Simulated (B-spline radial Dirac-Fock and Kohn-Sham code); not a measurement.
**Pa⁴⁺: K-LL lines in intermediate coupling**

System: Pa⁴⁺, configuration [Rn] 5f1.

Level of theory: Dirac-Fock (average of configuration) total-energy differences with a finite nucleus, the Breit interaction including its frequency dependence, and self-energy and vacuum-polarisation corrections; a B-spline atomic structure program. The two-hole levels come from diagonalising the Coulomb interaction among the jj configurations; intensities are independent-particle Coulomb rates. Kinetic energies are from the vacuum level. The model has no electron correlation. Open outer shells are spectators and are not coupled to the holes. The rates lack the Breit term, which in heavy atoms raises K-L1L1 and K-L1L2. Labels follow the leading weight; the literature often keeps the label of the LS limit.

```
kinetic energy (eV)  J  leading jj holes (weight)  leading LS term (weight)  intensity (%)
            69996.5  0                L1L1 (1.00)                ¹S0 (1.00)           15.5
            70798.8  1                L1L2 (1.00)                ³P1 (0.65)           22.0
            70852.5  0                L1L2 (1.00)                ³P0 (1.00)            3.9
            71505.4  0                L2L2 (1.00)                ³P0 (0.66)            2.4
            74364.2  1                L1L3 (1.00)                ¹P1 (0.65)           10.9
            74471.9  2                L1L3 (1.00)                ³P2 (1.00)            3.2
            75157.9  2                L2L3 (1.00)                ¹D2 (0.67)           31.8
            75189.8  1                L2L3 (1.00)                ³P1 (1.00)            0.2
            78722.7  0                L3L3 (1.00)                ¹S0 (0.66)            1.0
            78787.6  2                L3L3 (1.00)                ³P2 (0.67)            9.2
```

The strongest line, by its leading LS label ¹D2, lies at 75157.9 eV. The mean weight of the leading component is 1.00 in jj and 0.80 in LS coupling, so jj labels describe these levels better.

Values without a named source are computed, but for edge energies of neutral atoms, which are taken from tables.
